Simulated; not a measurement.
All-electron atom: Rf IV in [Hg] 5f14 6p4 7s1 7p2 (not the ground configuration).

Method: Dirac Kohn-Sham, LDA (Slater exchange, Perdew-Wang correlation), spin-unpolarised, spherical densities, finite nucleus; open shells fill j = l - 1/2 first; Fermi nuclear charge, rms radius 5.95 fm (estimated from 0.836 A^(1/3) + 0.57 fm); computed with a radial shooting solver on a logarithmic mesh with Libxc functionals.

Energy parts (eV):
| part | energy |
|---|---|
| total | -1052808.51 |
| kinetic | 1396062.31 |
| electron-nucleus | -2813936.87 |
| Hartree | 380997.55 |
| exchange-correlation | -15931.50 |

Orbitals (lengths in bohr, moments of r in powers of bohr):
orbital  occ.  eigenvalue (eV)      <r>   <1/r>  small-component weight
1s1/2       2        -157050.7  0.01125   155.6                1.71e-01
2s1/2       2        -30845.44  0.04628   40.65                4.13e-02
2p1/2       2        -29945.26  0.03663   40.85                4.17e-02
2p3/2       4        -22761.17  0.04864   26.31                3.32e-02
3s1/2       2        -8108.574   0.1215   14.52                1.44e-02
3p1/2       2        -7679.840   0.1130   14.48                1.44e-02
3p3/2       4        -5972.700   0.1345   10.61                1.19e-02
3d3/2       4        -5296.579   0.1151   10.51                1.18e-02
3d5/2       6        -4979.166   0.1211   9.847                1.12e-02
4s1/2       2        -2237.092   0.2614   6.220                5.48e-03
4p1/2       2        -2033.495   0.2576   6.126                5.40e-03
4p3/2       4        -1561.760   0.2979   4.798                4.41e-03
4d3/2       4        -1240.920   0.2905   4.631                4.19e-03
4d5/2       6        -1159.273   0.3017   4.394                3.98e-03
4f5/2       6        -736.1422   0.2827   4.168                3.63e-03
4f7/2       8        -712.9366   0.2880   4.079                3.54e-03
5s1/2       2        -560.5031   0.5257   2.850                1.97e-03
5p1/2       2        -473.7181   0.5386   2.742                1.87e-03
5p3/2       4        -346.5348   0.6223   2.225                1.48e-03
5d3/2       4        -219.6420   0.6729   2.009                1.25e-03
5d5/2       6        -201.0793   0.7006   1.910                1.16e-03
6s1/2       2        -116.1882    1.130   1.206                5.05e-04
6p1/2       2         -88.5073    1.230   1.094                4.24e-04
6p3/2       2         -66.2415    1.461  0.8867                3.02e-04
5f5/2       6         -58.5910   0.9078   1.448                7.09e-04
5f7/2       8         -55.5133   0.9325   1.408                6.76e-04
6d3/2       0         -34.9326    1.907  0.6657                1.72e-04
6d5/2       0         -33.0125    1.995  0.6332                1.57e-04
7s1/2       1         -32.7572    2.545  0.5048                1.09e-04
7p1/2       2         -25.7244    2.882  0.4435                8.66e-05
7p3/2       0         -21.6766    3.299  0.3842                6.97e-05
6f5/2       0         -12.3525    3.742  0.3269                4.46e-05
6f7/2       0         -12.2278    3.788  0.3235                4.44e-05

The highest occupied level is 7p1/2 at -25.724 eV. The configuration is held as typed, so some empty levels lie below it. The density falls to 0.001 e/bohr^3 at r = 4.39 bohr.

Time and hardware: the run behind this took 0.18 s (wall time) on one thread of AMD EPYC 7R43. The host was shared with other jobs, which can slow a run.
